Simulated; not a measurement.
Reactions of `NBC(F)F`.

Program: an electronic-structure code. Geometries: PBE0-D4/def2-TZVP. ΔE: electronic, gas phase. CCSD(T)/CBS is the MP2 limit (def2-TZVPP, def2-QZVPP) plus CCSD(T) − MP2 in def2-TZVPP, frozen cores. This one scheme is used for every species. Functionals use def2-TZVPP. For Br outer-core shells are correlated without core-valence functions, which leaves a few kJ/mol of doubt a bond. Scalar relativity is left out up to krypton. Each species was taken in one conformer, which may not be the lowest.

```tsv
reaction	CCSD(T)/CBS(def2) (kJ/mol)
`NBC(F)F` + HBr → `NBBr` + difluoromethane	?
`NBC(F)F` + H–F → `NBF` + difluoromethane	-135
`NBC(F)F` + `PS` → `NBPS` + difluoromethane	-9
`NBC(F)F` + `CBN` → `CBNBN` + difluoromethane	-80
```

Problem. Fill in the missing values. (An estimate is asked.)

Solution. The program gave: `NBC(F)F` + HBr → `NBBr` + difluoromethane: -87.6 kJ/mol.

Largest T1 diagnostic: 0.014, for `NBPS`.

Wall-clock times of runs on species here: PBE0-D4/def2-TZVP vibrational analysis (10 runs), 1.2 s to 2.5 min each. They ran on 2 to 4 threads of AMD EPYC 7R13 or Arm Neoverse V1 (where recorded). Some shared hosts; development build.
